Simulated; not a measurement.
The numbers below are computed, except where a source is named.
The xenon ion Xe3+, 51 electrons, occupied as [Kr] 4d9 5s2 5p3 5d1 (not the ground configuration).

Level of theory: scalar-relativistic Kohn-Sham, PBE, spin-polarised, spherical densities, finite nucleus; open shells are filled with parallel spins first (spin-orbit coupling, left out, can overturn this in heavy ions); Fermi nuclear charge, rms radius 4.7859 fm (a radial shooting solver on a logarithmic mesh with Libxc functionals).

Energy parts (eV):
| part | energy |
|---|---|
| total | -202505.471 |
| kinetic | 212953.148 |
| electron-nucleus | -487902.673 |
| Hartree | 77477.719 |
| exchange-correlation | -5033.665 |

Orbitals (lengths in bohr, moments of r in powers of bohr; r(max) is where P^2 peaks):
orbital  occ.  eigenvalue (eV)   <1/r>      <r>   r(max)      <r^2>
1s up       1        -34418.18   58.10  0.02666  0.01716  0.0009638
1s down     1        -34418.02   58.10  0.02666  0.01716  0.0009638
2s up       1        -5397.215   13.33   0.1146  0.09696    0.01549
2s down     1        -5396.713   13.33   0.1146  0.09696    0.01549
2p up       3        -4847.984   12.73   0.1003  0.07780    0.01228
2p down     3        -4847.519   12.73   0.1003  0.07780    0.01228
3s up       1        -1141.243   4.793   0.3063   0.2789     0.1072
3s down     1        -1140.903   4.793   0.3063   0.2789     0.1072
3p up       3        -963.8662   4.554   0.3043   0.2728     0.1074
3p down     3        -963.4771   4.554   0.3043   0.2728     0.1073
3d up       5        -700.9443   4.313   0.2807   0.2258    0.09318
3d down     5        -700.4290   4.313   0.2807   0.2259    0.09314
4s up       1        -242.8282   1.963   0.7126   0.6594     0.5730
4s down     1        -241.2791   1.963   0.7126   0.6595     0.5728
4p up       3        -186.2286   1.807   0.7583   0.6907     0.6538
4p down     3        -184.6794   1.807   0.7578   0.6909     0.6528
4d up       5        -103.3988   1.543   0.8574   0.7413     0.8545
4d down     4        -101.7521   1.547   0.8543   0.7415     0.8469
5s up       1         -55.9556  0.7754    1.694    1.551      3.206
5s down     1         -52.4237  0.7833    1.686    1.534      3.187
5p up       3         -41.8325  0.6755    1.921    1.740      4.139
5p down     0         -38.1690  0.6752    1.932    1.728      4.203
5d up       1         -23.3676  0.5050    2.545    2.236      7.335
5d down     0         -20.2004  0.4838    2.646    2.303      7.947

The highest occupied level is 5d up at -23.368 eV. The configuration is held as typed, so some empty levels lie below it. Spin moment in Bohr magnetons: 5. The spin density at the nucleus is -4.760 e/bohr^3 (1s -0.833, 2s -0.945, 3s 0.315, 4s 0.381, 5s -3.678).

Run on one thread of a shared host, so times are rough (Arm Neoverse V2): 0.2 s of CPU time, 0.2 s wall, 14 iterations on 2213 mesh points.
